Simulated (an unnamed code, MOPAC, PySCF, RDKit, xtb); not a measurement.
Pair of molecules: HF (SMILES F) (first 2 atoms) with CH6Si (SMILES C[SiH3]); geometry from B3LYP-D3(BJ)/def2-TZVP, rigid monomers moved along the line of their centres of mass till H2···H8 is 1.91 Å.
(charge 0, multiplicity 1):
```xyz
10

F      0.462     0.634    -0.361
H      0.770     0.160     0.381
C     -1.250     0.460     2.895
Si     0.247    -0.598     3.259
H     -0.954     1.469     2.606
H     -1.891     0.530     3.777
H     -1.837     0.037     2.079
H      1.121    -0.691     2.049
H     -0.127    -1.986     3.613
H      1.083    -0.023     4.337
```

| level | interaction energy (meV) | minus MP2/CBS(aug-cc-pV(D+d)Z, aug-cc-pV(T+d)Z) + ΔCCSD(T)/aug-cc-pV(D+d)Z | cost |
|---|---|---|---|
| UFF | 217.8 | 322.9 | - |
| GFN-FF | -15.9 | 89.1 | - |
| AM1 | 18.6 | 123.7 | - |
| PM3 | -133.9 | -28.8 | - |
| PM7 | 37.6 | 142.7 | - |
| GFN1-xTB | -91.4 | 13.7 | - |
| GFN2-xTB | -106.1 | -1.0 | - |
| HF/STO-3G (no counterpoise) | 27.1 | 132.2 | - |
| HF/3-21G (no counterpoise) | -81.8 | 23.3 | - |
| HF/6-31G* | -31.1 | 74.0 | - |
| HF/aug-cc-pV(D+d)Z | -45.1 | 59.9 | - |
| HF/aug-cc-pV(T+d)Z | -46.4 | 58.6 | - |
| PBE/def2-TZVPPD | -113.7 | -8.6 | ×1 |
| PBE-D3(BJ)/def2-TZVPPD | -141.2 | -36.1 | ×1 |
| PBE-D4/def2-TZVPPD | -133.2 | -28.2 | ×1 |
| r2SCAN/def2-TZVPPD | -115.4 | -10.4 | ×2 |
| r2SCAN-D3(BJ)/def2-TZVPPD | -125.8 | -20.7 | ×2 |
| r2SCAN-D4/def2-TZVPPD | -122.9 | -17.8 | ×2 |
| B3LYP/3-21G (no counterpoise) | -134.0 | -28.9 | - |
| B3LYP/6-31G* | -69.0 | 36.0 | - |
| B3LYP/6-31G* (no counterpoise) | -116.8 | -11.8 | - |
| B3LYP/6-311+G** (no counterpoise) | -91.1 | 13.9 | - |
| B3LYP/def2-TZVPPD | -84.5 | 20.6 | ×1 |
| B3LYP-D3(BJ)/def2-TZVPPD | -128.0 | -22.9 | ×1 |
| B3LYP-D4/def2-TZVPPD | -113.2 | -8.1 | ×1 |
| PBE0/def2-TZVPPD | -102.2 | 2.8 | ×1 |
| PBE0-D3(BJ)/def2-TZVPPD | -127.7 | -22.7 | ×1 |
| PBE0-D4/def2-TZVPPD | -120.6 | -15.5 | ×1 |
| M06-2X/6-31G* (no counterpoise) | -119.0 | -14.0 | - |
| wB97X-V/def2-TZVPPD | -112.7 | -7.6 | ×3 |
| wB97M-V/def2-TZVPPD | -112.2 | -7.1 | ×3 |
| MP2/6-31G* | -47.2 | 57.9 | - |
| MP2/6-31G* (no counterpoise) | -102.1 | 2.9 | - |
| MP2/aug-cc-pV(D+d)Z | -88.1 | 16.9 | - |
| MP2/aug-cc-pV(T+d)Z | -98.9 | 6.2 | ×1 |
| SCS-MP2/aug-cc-pV(D+d)Z | -75.2 | 29.8 | - |
| SCS-MP2/aug-cc-pV(T+d)Z | -84.5 | 20.6 | - |
| CCSD/aug-cc-pV(D+d)Z | -82.6 | 22.5 | - |
| CCSD(T)/aug-cc-pV(D+d)Z | -90.3 | 14.7 | ×8 |
| MP2/CBS(aug-cc-pV(D+d)Z, aug-cc-pV(T+d)Z) + ΔCCSD(T)/aug-cc-pV(D+d)Z | -105.1 | 0.0 | ×9 |

 The comparison column counts from a level with limits of its own.

The rows run from -141.2 (PBE-D3(BJ)/def2-TZVPPD) to 217.8 meV (UFF). From aug-cc-pV(D+d)Z to aug-cc-pV(T+d)Z MP2 changes by -10.8. The dispersion term adds -27.5 in PBE-D3(BJ), -19.6 in PBE-D4, -10.3 in r2SCAN-D3(BJ). The 6 functionals in def2-TZVPPD without D3 or D4 span 30.9, from r2SCAN to B3LYP.

Interaction energies are E(AB) − E(A) − E(B) at the monomers' geometry in the complex; basis-set methods are counterpoise corrected. Rows marked so take none. RDKit's UFF carries no charges.

Frozen-core correlation. CBS: X⁻³ extrapolation of the correlation energy, Hartree–Fock from the larger set. Rows in 3-21G, 6-311+G**, 6-31G*, STO-3G carry no dispersion term and start afresh at each structure (6-31G* with six Cartesian d functions). MP2/6-31G* freezes PySCF's default core. The state reached by AM1, PM3, PM7 isn't checked; PM7 holds dispersion and hydrogen-bond terms.

Programs: unnamed code; MOPAC for AM1, PM3, PM7 (differences of heats of formation); PySCF for 3-21G rows, 6-311+G** rows, 6-31G* rows, STO-3G rows, the dispersion terms; RDKit for the force fields; xtb for the GFN methods. Values without a source in brackets are computed.

Costs are rough ratios of core time to PBE/def2-TZVPPD (about 11 s over the structures, on one shared machine); a dash marks a level with no comparable run of its own.
